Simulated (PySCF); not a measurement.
**How methods differ on the excitation energy of Po⁺**

Po⁺ [Xe] 4f14 5d10 6s2 6p3 (4S) → Po⁺ [Xe] 4f14 5d10 6s1 6p4 (4P), as a difference of total energies. All numbers are calculated (PySCF 2.14, a scalar-relativistic core potential, in aug-cc-pVQZ-PP with one added diffuse shell each of s, p, d, f, g type with ECP60MDF (8s8p6d4f3g, 117 functions)). Correlated levels: valence: 5s2 5p6 5d10 frozen. The calculations carry no spin-orbit coupling.

| method | excitation energy (eV) |
| --- | --- |
| UHF | 11.481 |
| LDA | 12.160 |
| PBE | 11.981 |
| PBE0 | 11.924 |
| r2SCAN | 11.871 |
| B2PLYP | 11.657 |
| wB97M-V | 11.746 |
| CAM-B3LYP | 11.950 |
| MP2 (valence) | 11.338 |
| SCS-MP2 (valence) | 11.308 |

Task: How much does correlation contribute at MP2 (valence)?

Result: 11.338 − (11.481) = -0.143 eV, measured against UHF.

Spin-orbit coupling is strong in these open shells (close to jj coupling). The scalar numbers leave it out and a first-order estimate fails, so it can dominate the gap to the real levels.
